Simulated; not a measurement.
Geometry optimisation, DFT PBE-D3(BJ), scalar-relativistic, plane waves, PAW.

Input file:

```yaml
accuracy: low
crystal:
  lattice:
    - [7.120367, 0.0, 0.0]
    - [0.0, 7.120367, 0.0]
    - [0.0, 0.0, 7.120367]
  atoms:
    - { symbol: O, position: [0.6390272, 0.0733885, 0.0968694] }
    - { symbol: H, position: [0.6714926, 0.1976218, 0.141764] }
    - { symbol: H, position: [0.6361403, 0.0870096, -0.0384435] }
    - { symbol: O, position: [0.4136862, 0.391713, 0.3207116] }
    - { symbol: H, position: [0.294443, 0.4250251, 0.264366] }
    - { symbol: H, position: [0.4353901, 0.4899266, 0.4122893] }
    - { symbol: O, position: [0.3392063, 0.3047398, 0.9775632] }
    - { symbol: H, position: [0.3746927, 0.4359937, 0.97349] }
    - { symbol: H, position: [0.3027647, 0.2765161, 0.8495832] }
    - { symbol: O, position: [0.4372208, 0.8734165, 0.7461633] }
    - { symbol: H, position: [0.3343396, 0.9292532, 0.6768729] }
    - { symbol: H, position: [0.4763, 0.7688284, 0.6684612] }
    - { symbol: O, position: [0.6848385, 0.4054827, 0.7297188] }
    - { symbol: H, position: [0.6318142, 0.4296633, 0.6068076] }
    - { symbol: H, position: [0.710244, 0.2718514, 0.7288886] }
    - { symbol: O, position: [0.6483578, 0.7050901, 0.217463] }
    - { symbol: H, position: [0.6254923, 0.7227692, 0.3503843] }
    - { symbol: H, position: [0.7736714, 0.7545891, 0.1987596] }
    - { symbol: O, position: [0.9392102, 0.8267213, 0.4419877] }
    - { symbol: H, position: [0.9271435, 0.9195161, 0.3432609] }
    - { symbol: H, position: [0.9377374, 0.7078849, 0.3758123] }
    - { symbol: O, position: [0.0180908, 0.4566334, 0.741326] }
    - { symbol: H, position: [0.1384436, 0.4831386, 0.6837401] }
    - { symbol: H, position: [-0.0009013, 0.3239238, 0.7182841] }
    - { symbol: O, position: [-0.0077931, 0.9128879, 0.8037264] }
    - { symbol: H, position: [0.0115482, 0.7811934, 0.7756922] }
    - { symbol: H, position: [0.1161713, 0.9676145, 0.7918408] }
    - { symbol: O, position: [0.890833, 0.2690052, 0.3123291] }
    - { symbol: H, position: [0.9852161, 0.196322, 0.3779981] }
    - { symbol: H, position: [0.9004686, 0.2266416, 0.1834263] }
    - { symbol: O, position: [0.2294608, 0.7169674, 0.2955471] }
    - { symbol: C, position: [0.1857436, 0.7710763, 0.1389464] }
    - { symbol: H, position: [0.2615267, 0.8856261, 0.0670784] }
    - { symbol: H, position: [0.0678562, 0.708639, 0.0599913] }
basis:
  ecutwfc: 420.0
kpoints:
  mp_grid: { grid: [1, 1, 1] }
hamiltonian:
  xc: pbe
  dispersion: d3bj
scf:
  occupations: { method: fermi_dirac, width: 0.05 }
  lower_state_search: "off"
relax:
  f_tol: 0.3
  max_steps: 15
  adjacent_minimum: "off"
```

Command:

```bash
$ dft run input.yaml --threads 1 --pin off --max-ram 3072MiB --backend cpu --events-out ev --progress --plain --runs-dir out
```

**Question.** Where does it end, and by what steps?

**Answer.** It did not converge within its limit. Limits of this set-up: coarse k mesh, low accuracy level. After 14 steps the energy has fallen by 5.626 eV; H14 moved furthest, 1.64 Å.

```
step  energy less start (eV)  largest force component (eV/Å)  accepted
   0                  0.0000                           1.099       yes
   1                 -1.1502                           2.835       yes
   2                 -1.6208                           2.683       yes
   3                 -2.5592                           2.025       yes
   4                 -3.1333                           1.671       yes
   5                 -3.4791                           1.828       yes
   6                 -3.8775                           1.409       yes
   7                 -4.1693                           1.286       yes
   8                 -4.4067                           1.893       yes
   9                 -4.7086                           1.554       yes
  10                 -4.9516                           1.527       yes
  11                 -5.1876                           1.057       yes
  12                 -5.3169                           1.236       yes
  13                 -5.4528                           0.932       yes
  14                 -5.6258                           0.492       yes
```

```xyz
34
Lattice="7.1204 0.0000 0.0000 0.0000 7.1204 0.0000 0.0000 0.0000 7.1204" Properties=species:S:1:pos:R:3
O 4.281 0.281 0.399
H 3.606 0.942 0.680
H 4.096 0.206 -0.570
O 2.537 2.186 2.981
H 2.338 2.404 2.031
H 3.330 2.736 3.152
O 2.485 2.658 7.381
H 3.144 3.380 7.422
H 1.907 2.852 6.583
O 3.285 7.008 4.899
H 3.002 7.554 4.128
H 3.795 6.276 4.486
O 5.380 2.661 4.399
H 5.654 2.162 3.589
H 5.039 1.963 4.989
O 4.408 4.682 1.517
H 4.883 4.887 2.360
H 4.351 5.576 1.100
O 5.891 5.892 3.739
H 5.952 6.751 3.251
H 6.738 5.467 3.465
O 1.010 3.312 5.151
H 1.447 2.942 4.349
H 0.057 3.076 5.049
O 0.313 6.925 6.089
H -0.270 6.473 5.438
H 1.200 6.851 5.680
O 6.228 1.132 2.221
H 7.180 1.132 2.014
H 5.766 0.917 1.372
O 1.178 5.796 2.361
C 1.276 5.452 1.190
H 2.072 5.877 0.534
H 0.579 4.721 0.732
```

Run time: 40 s on 1 thread of Intel(R) Xeon(R) Platinum 8259CL CPU @ 2.50GHz (Skylake/Cascade Lake) (shared host), peak memory 0.46 GiB.
